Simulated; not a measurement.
A set of 12 reactions (isomerisation), with CCSD(T)/CBS values in kJ/mol:

```json
{"reaction": "`CB1O[SiH2]1` → `O=CB[SiH3]`", "ΔE": "259.9"}
{"reaction": "`COC1=CC1` → `CC1=COC1`", "ΔE": "-114.8"}
{"reaction": "`BN(C)CC` → `CC(C)BN`", "ΔE": "-81.8"}
{"reaction": "`[CH3][GeH]([CH3])[Cl]` → `C[CH2][GeH2][Cl]`", "ΔE": "47.7"}
{"reaction": "`CCCCOC` → `CCC(C)CO`", "ΔE": "-44.5"}
{"reaction": "`[SiH3]C=C=C[SiH3]` → `C=C1C[SiH]1[SiH3]`", "ΔE": "40.4"}
{"reaction": "`C=C(C)CS` → `C=CC(C)S`", "ΔE": "8.4"}
{"reaction": "`NC#C[O][GeH3]` → `[GeH3][CH]1N=CO1`", "ΔE": "-34.4"}
{"reaction": "`C[SiH2][AlH][CH2]Cl` → `C[SiH2][Al]([CH3])[Cl]`", "ΔE": "-232.5"}
{"reaction": "`OC1[SiH2]CB1F` → `C[Si]1(F)CBO1`", "ΔE": "-360.3"}
{"reaction": "`[NH2][Al]([F])[SiH3]` → `[F][AlH][NH][SiH3]`", "ΔE": "-44.6"}
{"reaction": "`N[B]([GeH3])CF` → `B[N]([GeH3])CF`", "ΔE": "28.6"}
```

Program: an electronic-structure code. Geometries: PBE0-D4/def2-TZVP. ΔE: electronic, gas phase. CCSD(T)/CBS is the MP2 limit (def2-TZVPP, def2-QZVPP) plus CCSD(T) − MP2 in def2-TZVPP, frozen cores. DFT in def2-TZVPP. B3LYP here is the variant with VWN-RPA as its local correlation; programs differ in this. For Ge outer-core shells are correlated without core-valence functions, which leaves a few kJ/mol of doubt a bond. Scalar relativity is left out up to krypton. One conformer a species, not always the lowest. Close contacts that the SMILES don't draw, and that count in the energies: Cl···Al 2.46 Å in `C[SiH2][AlH][CH2]Cl`.

**Question.** Give the mean, mean absolute and largest difference (level minus CCSD(T)/CBS, kJ/mol) for: r2SCAN-D4, PBE0-D4, B3LYP-D4, ωB97X-V, ωB97M-V, B2PLYP, PBE, PBE0, HF/def2-TZVPP, MP2/def2-TZVPP, SCS-MP2/def2-TZVPP, HF/def2-QZVPP, MP2/def2-QZVPP, CCSD/CBS(def2). (An estimate is asked.)

**Answer.** Computed: 
```csv
level,mean,mean absolute,largest
r2SCAN-D4,2.6,4.0,9.3
PBE0-D4,3.6,7.2,24.4
B3LYP-D4,4.7,7.3,18.8
ωB97X-V,0.7,4.5,9.7
ωB97M-V,1.8,2.9,5.7
B2PLYP,2.8,5.2,16.1
PBE,5.6,11.5,36.3
PBE0,4.2,7.3,24.0
HF/def2-TZVPP,2.4,16.5,40.9
MP2/def2-TZVPP,-1.0,5.3,12.3
SCS-MP2/def2-TZVPP,-0.7,5.1,-15.2
HF/def2-QZVPP,2.3,17.1,41.6
MP2/def2-QZVPP,-1.0,5.9,15.6
CCSD/CBS(def2),0.4,2.3,7.0
```

The largest T1 diagnostic in the set is 0.021, for `O=CB[SiH3]` (customary mark 0.02).

CCSD(T)/CBS is a level of theory with its own doubt, and the functionals carry their triple-zeta basis error, so these figures describe this set and don't rank the functionals.

Wall times of runs on species here (9 to 18 atoms): PBE0-D4/def2-TZVPP single point (24 runs), 1.2 to 10 s each on 2 to 4 threads, plus one NVIDIA H100 GPU for 2 of the runs; wB97X-V/def2-TZVPP single point (24 runs), 2.9 to 20 s each on 2 to 4 threads, plus one NVIDIA H100 GPU for 2 of the runs; MP2/def2-QZVPP single point (24 runs), 5.5 to 73 s each on 2 to 4 threads, plus one NVIDIA H100 GPU for 2 of the runs; CCSD(T)/def2-TZVPP single point (24 runs), 8.5 s to 14 min each on 2 to 4 threads, plus one NVIDIA H100 GPU for 2 of the runs. They ran on various AMD EPYC, Arm Neoverse and Intel Xeon processors (where recorded). Some hosts and some GPUs were shared, and the program was a development build.
